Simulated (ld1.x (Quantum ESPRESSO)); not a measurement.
**What one change does to a pseudopotential (Po, TM)**

polonium (Po), norm-conserving Troullier–Martins (Kleinman–Bylander form), made with ld1.x (Quantum ESPRESSO) 7.5 (LDA (PZ), non-relativistic). Core [Xe] 4f14 5d10, reference 6s2 6p3.75 (charge +0.25). Waves: 6p (bound): rc 2.25 bohr; 6s (bound): rc 2.20 bohr. Local part: the s channel. Core correction: a·sin(br)/r model core inside 1.45 bohr.

All-electron outer shells of the reference configuration (LDA (PZ), non-relativistic, ld1.x):

| shell | level (eV) | outermost node (bohr) | outermost maximum (bohr) |
| --- | --- | --- | --- |
| 6s | -15.28 | 1.07 | 2.00 |
| 6p | -7.66 | 1.15 | 2.36 |

Change: all radii but the core radius scaled by about 1.18 (s 2.60, p 2.66 bohr).

Cutoffs: the cutoffs (Ry, on a coarse ladder) from which the occupation-weighted sum of valence levels, in a spherical-Bessel basis at the reference potential, stays within 10 and 1 mRy of its value at 400 Ry; they do not see the model core or the augmentation charge, which bear on the density cutoff. Errors are all-electron minus pseudo energies relative to the spin-unpolarised reference configuration.

Question: What does the change do?

Answer: The potential gets softer (21 Ry and 40 Ry → 18 Ry and 30 Ry); both files keep a bound ghost (d); of the 9 tests that both files solve, the error grows in 2 and shrinks in 6 by more than 15 % and 0.3 meV (median size 12.0 → 8.6 meV). A larger radius leaves more room for a smooth pseudo-wave, so fewer plane waves are needed.

| quantity | base | changed |
| --- | --- | --- |
| cutoff, loose | 21 Ry | 18 Ry |
| cutoff, tight | 40 Ry | 30 Ry |
| loose cutoff by channel (10 mRy a level) | p 10 Ry, s 18 Ry | p 10 Ry, s 10 Ry |
| bound ghosts | d | d |
| error for 6s2 6p4, meV [ΔE -1.70 eV] | 0.0 | +0.1 |
| error for 6s2 6p3, meV [ΔE 7.79 eV] | -1.2 | -0.4 |
| error for 6s2 6p2, meV [ΔE 24.96 eV] | -14 | -8.6 |
| error for 6s1 6p4, meV [ΔE 15.84 eV] | -12 | -16 |
| error for 6s2 6p1, meV [ΔE 50.49 eV] | -61 | -46 |
| error for 6s0 6p6, meV [ΔE 13.60 eV] | -25 | -45 |
| error for 6s2 6p0, meV [ΔE 84.92 eV] | -184 | -152 |
| error for 6s2 6p3.75 (spin-polarised), meV [ΔE -0.57 eV] | +2.2 | +1.1 |
| error for 6s2 6p4 (spin-polarised), meV [ΔE -2.13 eV] | +1.9 | +1.1 |

 A true bound ghost makes a file unfit for plane-wave use even where its test errors are small: the radial tests pick states by their node count and pass the ghost by.

Timing: two timed runs behind this took 1.6 s of wall time each, on one thread (processor not recorded).
